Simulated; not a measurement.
Rf2.5+, 101.5 electrons, occupied as [Rn] 5f14 7s1.5 (fractional occupations, a model configuration). Calculated with a radial shooting solver on a logarithmic mesh with Libxc functionals: Dirac Kohn-Sham, PBE, spin-unpolarised, spherical densities, point nucleus.

Normalised radial functions P(r) = r R(r) (large component), r in bohr:

```
   r/bohr * 6p3/2, o 5f5/2 (the largest magnitude, 1.14, reaches the edge; | marks zero, & curves that meet)
 0.001047                             &
 0.001229                             &
 0.001431                             &
 0.001679                             &
 0.001954                             &
 0.002275                             &
  0.00267                             &
 0.003108                             &
 0.003648                             &
 0.004246                             o*
 0.004983                             o*
 0.005801                             o*
 0.006808                             o*
 0.007925                             o*
 0.009227                             o *
  0.01083                             o *
   0.0126                             o  *
  0.01479                             o  *
  0.01722                             o   *
  0.02021                             o   *
  0.02353                             o   *
  0.02761                             o   *
  0.03214                             o   *
  0.03742                             |o *
  0.04391                             |o*
  0.05112                             |*o
  0.05998                           * |  o
  0.06983                         *   |   o
  0.08195                        *    |    o
   0.0954                       *     |      o
    0.112                        *    |        o
   0.1303                          *  |           o
   0.1517                             *            o
   0.1781                             |    *         o
   0.2073                             |      *      o
   0.2432                             |       *   o
   0.2832                             |     * o
   0.3323                             *o
   0.3869                       &     |
    0.454               o  *          |
   0.5285        o        *           |
   0.6153    o               *        |
    0.722  o                         *|
   0.8406   o                         |       *
   0.9864      o                      |               *
    1.148          o                  |                    *
    1.348              o              |                      *
    1.569                  o          |                    *
    1.841                      o      |                *
    2.143                        o    |            *
    2.495                          o  |       *
    2.928                            o|    *
    3.409                            o| *
        4                             o*
    4.657                             &
    5.465                             &
    6.362                             &
    7.466                             &
    8.691                             &
```

6p3/2: eigenvalue -51.891 eV, 4 radial nodes at r = 0.0534, 0.149, 0.335, 0.736 bohr, <r> = 1.51 bohr, 90 % of the charge inside 2.18 bohr. 5f5/2: eigenvalue -42.186 eV, 1 radial node at r = 0.341 bohr, <r> = 0.924 bohr, 90 % of the charge inside 1.45 bohr.

The calculation behind this took 0.17 s on one thread (processor not recorded).
